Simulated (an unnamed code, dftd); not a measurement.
Species: AlOClH₄, charge 0, singlet. AlOClH4 (SMILES O.[AlH2][Cl]).
B3LYP-D3(BJ)/def2-TZVP minimum from the unnamed code:
```
Al
H 1 1.5730
H 1 1.5820 2 122.71
O 1 2.0112 2 104.52 3 -109.93
H 4 0.9669 1 113.78 2 130.05
H 4 0.9707 5 107.87 1 -118.75
Cl 1 2.1634 2 114.84 3 149.74
```

Property: atomisation energy (electronic, to ground-state atoms), in kcal/mol. Open shells are spin-unrestricted; no spin-orbit coupling. Correlated methods leave the cores frozen. Rows without X2C or -DK are non-relativistic. CBS(X,Y): correlation extrapolated as X^-3, Hartree-Fock from the larger set. A bracket is a step between two methods taken in the basis named. Functionals run without relativity, which enters their misses. Double hybrids freeze cores in their MP2 part. '+ core + X2C': CCSD(T) terms for core correlation (cc-pwCVTZ, 1s frozen past Ne) and scalar relativity (cc-pVTZ-DK). Where a partner has so few electrons that a lower coupled-cluster level is exact, that level stands in.

```csv
level,program,atomisation energy (kcal/mol),difference against the last row
PBE-D3(BJ)/def2-TZVPD,unnamed code + dftd3,496.4,-9.0
r2SCAN-D4/def2-TZVPD,unnamed code + dftd4,500.6,-4.8
B3LYP-D4/def2-TZVPD,unnamed code + dftd4,495.6,-9.8
r2SCANh-D4/def2-TZVPD,unnamed code + dftd4,497.6,-7.8
CAM-B3LYP-D4/def2-TZVPD,unnamed code + dftd4,499.4,-6.0
CAM-B3LYP/def2-TZVPD,unnamed code,497.1,-8.3
B2GP-PLYP/def2-TZVPD,unnamed code,490.6,-14.8
CCSD/cc-pV(D+d)Z,unnamed code,460.2,-45.2
"CCSD/CBS(cc-pV(T+d)Z,cc-pV(Q+d)Z)",unnamed code,499.4,-6.0
CCSD(T)/cc-pV(T+d)Z,unnamed code,490.7,-14.7
CCSD(T)/cc-pV(Q+d)Z,unnamed code,500.3,-5.1
CCSDT(Q)/cc-pV(D+d)Z,unnamed code,463.9,-41.5
"CCSD(T)/CBS(cc-pV(T+d)Z,cc-pV(Q+d)Z) + [CCSDT(Q) - CCSD(T)]/cc-pV(D+d)Z + core + X2C",unnamed code,505.4,0.0
```
